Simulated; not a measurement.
The same group exchange along the group B, Al, Ga, In.

Calculated with an electronic-structure code (gas phase, PBE0-D4/def2-TZVP geometries, no zero-point term in ΔE). CBS: MP2 limit from def2 TZ/QZ plus the TZ coupled-cluster correction, frozen cores. This one scheme is used for every species. Functionals use def2-TZVPP. Elements past krypton have def2 core potentials. For Br, Ga, In outer-core shells are correlated without core-valence functions, which leaves a few kJ/mol of doubt a bond. Scalar relativity is left out up to krypton. One conformer a species, not always the lowest. Close contacts that the SMILES don't draw, and that count in the energies: Br···B 2.47 Å in `CBCBr`; Br···Ga 2.83 Å in `[CH3][GaH][CH2]Br`; Br···In 3.07 Å in `[CH3][InH][CH2]Br`.

```tsv
reaction	PBE0-D4 (kcal/mol)	CCSD(T)/CBS(def2) (kcal/mol)
`CBCBr` + `CCCCCC` → `CCCCCCCBr` + `BC`	12.7	11.5
`[CH3][AlH][CH2]Br` + `CCCCCC` → `CCCCCCCBr` + `[CH3][AlH2]`	7.4	7.0
`[CH3][GaH][CH2]Br` + `CCCCCC` → `CCCCCCCBr` + `[CH3][GaH2]`	6.6	7.9
`[CH3][InH][CH2]Br` + `CCCCCC` → `CCCCCCCBr` + `[CH3][InH2]`	3.0	5.5
```

Largest T1 diagnostic: 0.013, for `[CH3][InH2]`.

Wall-clock times of runs on species here: CCSD(T)/def2-TZVPP single point (10 runs), 6 s to 5.3 min each. They ran on 2 to 4 threads of various AMD EPYC and Arm Neoverse processors (where recorded), plus one NVIDIA H100 GPU for 2 of the runs. Some shared hosts and GPUs; development build.
